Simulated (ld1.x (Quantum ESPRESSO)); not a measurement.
# Co: PAW pseudisation with revPBE, scalar-relativistic reference atom.

The input file (ld1.x (Quantum ESPRESSO) 7.5):

```
&input
   title='Co', zed=27., rel=1, dft='REVPBE', iswitch=3,
   config='[Ar] 3d8 4s1 4p0 4f-2',
   nld=4, rlderiv=4.10, eminld=-2.0, emaxld=5.0, deld=0.02
 /
 &inputp
   pseudotype=3, lpaw=.true., tm=.true., lloc=-1, rcloc=1.85,
   nlcc=.true., rcore=1.30,
   which_augfun='BESSEL', rmatch_augfun=0.80,
   file_pseudopw='Co.UPF', file_wfcaegen='ae.wfc', file_wfcncgen='nc.wfc', file_beta='beta', file_chi='chi', file_wfcusgen='us.wfc'
 /
7
4S  1  0   1.00   0.00  2.60  2.90  0.0
4S  1  0   0.00   1.75  2.60  2.90  0.0
4P  2  1   0.00   0.00  3.25  3.75  0.0
4P  2  1   0.00   0.30  3.25  3.75  0.0
3D  3  2   8.00   0.00  1.10  1.55  0.0
3D  3  2   0.00   3.40  1.10  1.55  0.0
4F  4  3  -2.00   0.25  2.75  3.80  0.0
 &test
   configts(1)='3d8 4s1 4p0'
 /
```

Command:

```bash
ld1.x < Co.in > Co.out
```

Output (shortened: banner, matrices, multipoles, cross overlaps and the repeated all-electron block are left out):

```
Program LD1 v.7.5

     !!!!!!!!!!!!!!!!!!! WARNING !!!!!!!!!!!!!!!!!!!!!!!
     Message from routine ld1_readin:
     US requires at least two energies per channel 4F
     !!!!!!!!!!!!!!!!!!!!!!!!!!!!!!!!!!!!!!!!!!!!!!!!!!!
     --------------------------- All-electron run ----------------------------

     Co
     scalar relativistic calculation

     atomic number is 27.00
     dft =REVPBE   lsd =0 sic =0 latt =0  beta=0.20 tr2=1.0E-14
     Exchange-correlation= REVPBE
                           (   1   4   4   4   0   0   0)
     mesh =1193 r(mesh) =  99.89935 a.u. xmin = -7.00 dx = 0.01250
     1 Ry =  13.60569312 eV, c = 137.03599908

     n l     nl                  e(Ry)          e(Ha)          e(eV)
     1 0     1S 1( 2.00)      -557.7823      -278.8912     -7589.0152
     2 0     2S 1( 2.00)       -65.6926       -32.8463      -893.7929
     2 1     2P 1( 6.00)       -56.1967       -28.0984      -764.5954
     3 0     3S 1( 2.00)        -7.1757        -3.5878       -97.6303
     3 1     3P 1( 6.00)        -4.4794        -2.2397       -60.9457
     3 2     3D 1( 8.00)        -0.3059        -0.1530        -4.1621
     4 0     4S 1( 1.00)        -0.3148        -0.1574        -4.2825
     4 1     4P 1( 0.00)        -0.0580        -0.0290        -0.7893

     final scf error:  9.5E-15 reached in  39 iterations

     Etot =   -2786.670097 Ry,   -1393.335049 Ha,  -37914.578181 eV

     Ekin =    2822.612555 Ry,    1411.306277 Ha,   38403.600227 eV
     Encl =   -6683.746159 Ry,   -3341.873079 Ha,  -90936.999146 eV
     Eh   =    1193.808430 Ry,     596.904215 Ha,   16242.591150 eV
     Exc  =    -119.344924 Ry,     -59.672462 Ha,   -1623.770412 eV

     normalization and overlap integrals

     s(1S/1S) =  1.000000  <r> =   0.0562  <r2> =    0.0042  r(max) =   0.0366
     s(2S/2S) =  1.000000  <r> =   0.2554  <r2> =    0.0770  r(max) =   0.2131
     s(2P/2P) =  1.000000  <r> =   0.2249  <r2> =    0.0621  r(max) =   0.1723
     s(3S/3S) =  1.000000  <r> =   0.7769  <r2> =    0.6978  r(max) =   0.6731
     s(3P/3P) =  1.000000  <r> =   0.8223  <r2> =    0.8001  r(max) =   0.6816
     s(3D/3D) =  1.000000  <r> =   1.1854  <r2> =    2.0202  r(max) =   0.6816
     s(4S/4S) =  1.000000  <r> =   3.1241  <r2> =   11.5344  r(max) =   2.4392
     s(4P/4P) =  1.000000  <r> =   5.3846  <r2> =   35.7609  r(max) =   3.7779

     ------------------------ End of All-electron run ------------------------

     --------------------- Generating PAW atomic setup --------------------

      Generating local potential from pseudized AE potential:
      Matching radius rcloc =   1.8500

      Local pseudo, rcloc= 1.830 Estimated cut-off energy=     7.39 Ry

      Computing core charge for nlcc:

       r > 1.31 : true rho core
       r < 1.31 : rho core = a sin(br)/r    a=   4.25  b=   2.06

      Integrated core pseudo-charge :   3.50
      Wfc-us  4S rcutus= 2.870  Estimated cut-off energy=     5.62 Ry
      Wfc-us  4S rcutus= 2.870  Estimated cut-off energy=    12.08 Ry
      Wfc-us  4P rcutus= 3.778  Estimated cut-off energy=     5.24 Ry
      Wfc-us  4P rcutus= 3.778  Estimated cut-off energy=     6.23 Ry
      Wfc-us  3D rcutus= 1.536  Estimated cut-off energy=    49.03 Ry
      Wfc-us  3D rcutus= 1.536  Estimated cut-off energy=    41.64 Ry
      Wfc-us  4F rcutus= 3.778  Estimated cut-off energy=     9.76 Ry

     Required augmentation: BESSEL   radius:    0.800000
     Suggested rho cutoff for augmentation: 240.45 Ry

     Estimated PAW energy = -162.018338 Ryd

     ------------------- End of pseudopotential generation -------------------

     Computing logarithmic derivative in   4.09773
     Computing logarithmic derivative in   4.09773
     Computing the partial wave expansion
     R is outside the sphere for l=    0 j= 0.00
     R is outside the sphere for l=    0 j= 0.00
     R is outside the sphere for l=    1 j= 0.00
     R is outside the sphere for l=    1 j= 0.00
     R is outside the sphere for l=    2 j= 0.00
     R is outside the sphere for l=    2 j= 0.00
     R is outside the sphere for l=    3 j= 0.00

     ---------------------- Testing the pseudopotential ----------------------

     Co
     scalar relativistic calculation

     atomic number is 27.00   valence charge is  9.00
     dft = SLA  PW   REVX PBC   lsd =0 sic =0 latt =0  beta=0.20 tr2=1.0E-14
     mesh =1193 r(mesh) =  99.89935 xmin = -7.00 dx = 0.01250

     n l     nl             e AE (Ry)        e PS (Ry)    De AE-PS (Ry)
     3 2     3D   1( 8.00)       -0.30591       -0.30595        0.00004
     1 0     4S   1( 1.00)       -0.31476       -0.31478        0.00002
     2 1     4P   1( 0.00)       -0.05802       -0.05805        0.00003

     eps = 7.1E-15  iter =  7

     Etot =   -2786.670097 Ry,   -1393.335049 Ha,  -37914.578181 eV
     Etotps =  -162.018346 Ry,     -81.009173 Ha,   -2204.371894 eV

     Ekin =     119.054934 Ry,      59.527467 Ha,    1619.824902 eV
     Encl =    -220.142918 Ry,    -110.071459 Ha,   -2995.196988 eV
     Ehrt =      58.414515 Ry,      29.207257 Ha,     794.769962 eV
     Ecxc =    -119.344877 Ry,     -59.672438 Ha,   -1623.769770 eV
     (Ecc =      -3.931670 Ry,      -1.965835 Ha,     -53.493101 eV)

     ---------------------- End of pseudopotential test ----------------------
```

The ghost test of this file was not conclusive. Its overlap operator is not positive definite in a basis up to 400 Ry (lowest eigenvalue f -23.53), so the file is unfit for use: the generalised eigenproblem breaks down once the basis is large enough, and its test numbers describe a broken file.

Generation and configuration tests took about 1.6 s on one core of a shared server CPU.

Transferability test of the new file with ld1.x, input:

```
&input
   title='Co', zed=27., rel=1, dft='REVPBE', iswitch=2,
   config='[Ar] 3d8 4s1 4p0 4f-2'
 /
 &test
   file_pseudo='Co.UPF', nconf=8,
   configts(1)='3d8 4s1 4p0',
   configts(2)='3d7 4s2 4p0',
   configts(3)='3d7 4s1 4p0',
   configts(4)='3d7 4s0 4p0',
   configts(5)='3d6 4s0 4p0',
   configts(6)='3d7 4s0 4p2',
   configts(7)='3d6 4s2 4p1',
   configts(8)='3d7 4s1.5 4p0'
 /
```

```bash
ld1.x < Co.test.in > Co.test.out
```

Pseudopotential blocks of its output, shortened (energy terms left out):

```
     ---------------------- Testing the pseudopotential ----------------------

     n l     nl             e AE (Ry)        e PS (Ry)    De AE-PS (Ry)
     3 2     3D   1( 8.00)       -0.30591       -0.30595        0.00004
     1 0     4S   1( 1.00)       -0.31476       -0.31478        0.00002
     2 1     4P   1( 0.00)       -0.05802       -0.05805        0.00003

     eps = 6.9E-15  iter =  7

     Etot =   -2786.670097 Ry,   -1393.335049 Ha,  -37914.578182 eV
     Etotps =  -162.018346 Ry,     -81.009173 Ha,   -2204.371894 eV

     ---------------------- End of pseudopotential test ----------------------

          ---------------------- Testing the pseudopotential ----------------------

     n l     nl             e AE (Ry)        e PS (Ry)    De AE-PS (Ry)
     3 2     3D   1( 7.00)       -0.59870       -0.59520       -0.00351
     1 0     4S   1( 2.00)       -0.39707       -0.40327        0.00621  !
     2 1     4P   1( 0.00)       -0.09181       -0.09092       -0.00089

     eps = 1.7E-15  iter = 23

     Etot =   -2786.580688 Ry,   -1393.290344 Ha,  -37913.361707 eV
     Etotps =  -161.929781 Ry,     -80.964891 Ha,   -2203.166909 eV
     dEtot_ae =       0.089409 Ry
     dEtot_ps =       0.088565 Ry,   Delta E=       0.000845 Ry

     ---------------------- End of pseudopotential test ----------------------

          ---------------------- Testing the pseudopotential ----------------------

     n l     nl             e AE (Ry)        e PS (Ry)    De AE-PS (Ry)
     3 2     3D   1( 7.00)       -1.23997       -1.24973        0.00975  !
     1 0     4S   1( 1.00)       -0.92811       -0.93036        0.00226
     2 1     4P   1( 0.00)       -0.54221       -0.54279        0.00057

     eps = 2.6E-15  iter = 11

     Etot =   -2785.924136 Ry,   -1392.962068 Ha,  -37904.428860 eV
     Etotps =  -161.268686 Ry,     -80.634343 Ha,   -2194.172253 eV
     dEtot_ae =       0.745961 Ry
     dEtot_ps =       0.749660 Ry,   Delta E=      -0.003698 Ry

     ---------------------- End of pseudopotential test ----------------------

          ---------------------- Testing the pseudopotential ----------------------

     n l     nl             e AE (Ry)        e PS (Ry)    De AE-PS (Ry)
     3 2     3D   1( 7.00)       -1.98036       -1.99584        0.01548  !
     1 0     4S   1( 0.00)       -1.52786       -1.52756       -0.00030
     2 1     4P   1( 0.00)       -1.07504       -1.07511        0.00007

     eps = 8.0E-17  iter =  9

     Etot =   -2784.702616 Ry,   -1392.351308 Ha,  -37887.809230 eV
     Etotps =  -160.046416 Ry,     -80.023208 Ha,   -2177.542424 eV
     dEtot_ae =       1.967482 Ry
     dEtot_ps =       1.971930 Ry,   Delta E=      -0.004448 Ry

     ---------------------- End of pseudopotential test ----------------------

          ---------------------- Testing the pseudopotential ----------------------

     n l     nl             e AE (Ry)        e PS (Ry)    De AE-PS (Ry)
     3 2     3D   1( 6.00)       -3.31175       -3.38185        0.07010  !
     1 0     4S   1( 0.00)       -2.37267       -2.38750        0.01482  !
     2 1     4P   1( 0.00)       -1.82203       -1.85396        0.03193  !

     eps = 9.5E-15  iter =  7

     Etot =   -2782.074594 Ry,   -1391.037297 Ha,  -37852.053174 eV
     Etotps =  -157.379215 Ry,     -78.689608 Ha,   -2141.253305 eV
     dEtot_ae =       4.595503 Ry
     dEtot_ps =       4.639131 Ry,   Delta E=      -0.043627 Ry

     ---------------------- End of pseudopotential test ----------------------

          ---------------------- Testing the pseudopotential ----------------------

     n l     nl             e AE (Ry)        e PS (Ry)    De AE-PS (Ry)
     3 2     3D   1( 7.00)       -0.84588       -0.85608        0.01019  !
     1 0     4S   1( 0.00)       -0.54729       -0.54790        0.00061
     2 1     4P   1( 2.00)       -0.20252       -0.20214       -0.00038

     eps = 3.6E-15  iter = 21

     Etot =   -2785.925549 Ry,   -1392.962774 Ha,  -37904.448081 eV
     Etotps =  -161.268871 Ry,     -80.634436 Ha,   -2194.174771 eV
     dEtot_ae =       0.744549 Ry
     dEtot_ps =       0.749475 Ry,   Delta E=      -0.004926 Ry

     ---------------------- End of pseudopotential test ----------------------
```

The test run then stopped with an error in new_paw_hamiltonian: “negative rho”.
